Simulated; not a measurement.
Reactions of H$_{5}$InO$_{3}$Si, SMILES `[OH][In]([OH])[O][SiH3]`.

Calculated with an electronic-structure code (gas phase, PBE0-D4/def2-TZVP geometries, no zero-point term in ΔE). CCSD(T)/CBS is the MP2 limit (def2-TZVPP, def2-QZVPP) plus CCSD(T) − MP2 in def2-TZVPP, frozen cores. This one scheme is used for every species. Elements past krypton have def2 core potentials. For Br, Ge, In, Se, Sn outer-core shells are correlated without core-valence functions, which leaves a few kJ/mol of doubt a bond. Scalar relativity is left out up to krypton. One conformer a species, not always the lowest.

| reaction | CCSD(T)/CBS(def2) (kcal/mol) |
| --- | --- |
| `[OH][In]([OH])[O][SiH3]` + `[OH][In]([SH])[Cl]` → `[OH][In]([OH])[SH]` + `[OH][In]([Cl])[O][SiH3]` | 0.8 |
| `[OH][In]([OH])[O][SiH3]` + `[Cl][SnH2][Br]` → `[OH][In]([Cl])[O][SiH3]` + `[OH][SnH2][Br]` | -4.5 |
| `[OH][In]([OH])[O][SiH3]` + `OB(O)F` → `OB(F)O[SiH3]` + `[OH][In]([OH])[OH]` | 3.1 |
| `[OH][In]([OH])[O][SiH3]` + `FCCCl` → `FCC([SiH3])Cl` + `[OH][In]([OH])[OH]` | 27.2 |
| `[OH][In]([OH])[O][SiH3]` + `OC(O)=[Se]` → `OC(=[Se])O[SiH3]` + `[OH][In]([OH])[OH]` | ? |
| `[OH][In]([OH])[O][SiH3]` + `BN[SiH2]F` → `BN([SiH3])[SiH2]F` + `[OH][In]([OH])[OH]` | 14.6 |
| `[OH][In]([OH])[O][SiH3]` + `C[CH2][GeH]` → `C[CH2][In]([OH])[OH]` + `[SiH3][O][GeH]` | ? |
| `[OH][In]([OH])[O][SiH3]` + `OB(Cl)Cl` → `[OH][In]([OH])[Cl]` + `OB(Cl)O[SiH3]` | ? |
| `[OH][In]([OH])[O][SiH3]` + `[NH2][AlH2]` → `[AlH2][NH][SiH3]` + `[OH][In]([OH])[OH]` | 11.7 |
| `[OH][In]([OH])[O][SiH3]` + `OCS` → `OCS[SiH3]` + `[OH][In]([OH])[OH]` | 9.5 |

Fill in the missing values. (An estimate is asked.)

The program gave: `[OH][In]([OH])[O][SiH3]` + `OC(O)=[Se]` → `OC(=[Se])O[SiH3]` + `[OH][In]([OH])[OH]`: +3.8 kcal/mol; `[OH][In]([OH])[O][SiH3]` + `C[CH2][GeH]` → `C[CH2][In]([OH])[OH]` + `[SiH3][O][GeH]`: -12.9 kcal/mol; `[OH][In]([OH])[O][SiH3]` + `OB(Cl)Cl` → `[OH][In]([OH])[Cl]` + `OB(Cl)O[SiH3]`: -29.2 kcal/mol.

Largest T1 diagnostic: 0.017, for `[OH][In]([OH])[OH]`.

Wall-clock times of runs on species here (5 to 12 atoms): PBE0-D4/def2-TZVPP single point (25 runs), 0.75 to 6.5 s each; MP2/def2-QZVPP single point (19 runs), 6 to 42 s each; PBE0-D4/def2-TZVP relaxation (25 runs), 7 s to 3.7 min each; PBE0-D4/def2-TZVP vibrational analysis (19 runs), 28 s to 4.6 min each. They ran on 2 to 4 threads of various AMD EPYC, Arm Neoverse and Intel Xeon processors (where recorded). Some hosts were shared, so the times are rough. The program was a development build.
